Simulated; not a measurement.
Reactions of BH₇O₃Si₂, SMILES `OB(O[SiH3])O[SiH3]`.

Gas-phase electronic energies from the program, PBE0-D4/def2-TZVP geometries. CCSD(T)/CBS adds triple-zeta CCSD(T) − MP2 to the extrapolated MP2 energy (def2 sets, frozen cores). Double bonds are as drawn, so ΔE can hold a change between cis and trans. For Ge outer-core shells are correlated without core-valence functions, which leaves a few kJ/mol of doubt a bond. Scalar relativity is left out up to krypton. One conformer a species, not always the lowest.

| reaction | CCSD(T)/CBS(def2) (kJ/mol) |
| --- | --- |
| `OB(O[SiH3])O[SiH3]` + `C/N=C\N` → `C/N=C/N[SiH3]` + `OB(O)O[SiH3]` | 13 |
| `OB(O[SiH3])O[SiH3]` + `Cl[SiH2][SiH](Cl)Cl` → `[SiH3]OBO[SiH3]` + `O[SiH](Cl)[SiH](Cl)Cl` | 14 |
| `OB(O[SiH3])O[SiH3]` + `CC(=O)Cl` → `OB(Cl)O[SiH3]` + `CC(=O)O[SiH3]` | -3 |
| `OB(O[SiH3])O[SiH3]` + `C[O][Ge]([F])([SH])[Cl]` → `[SiH3]OB(S)O[SiH3]` + `C[O][Ge]([OH])([F])[Cl]` | 72 |
| `OB(O[SiH3])O[SiH3]` + `CC(N)O` → `CC(O)N[SiH3]` + `OB(O)O[SiH3]` | ? |

Question: Fill in the missing values. (Estimate.)

Answer: the program gave: `OB(O[SiH3])O[SiH3]` + `CC(N)O` → `CC(O)N[SiH3]` + `OB(O)O[SiH3]`: +31.8 kJ/mol.

Largest T1 diagnostic: 0.014, for `CC(=O)O[SiH3]`.

Wall-clock times of runs on species here: PBE0-D4/def2-TZVP vibrational analysis (8 runs), 40 s to 2.7 min each. They ran on 2 to 4 threads of various Arm Neoverse and Intel Xeon processors (where recorded). Some shared hosts; development build.
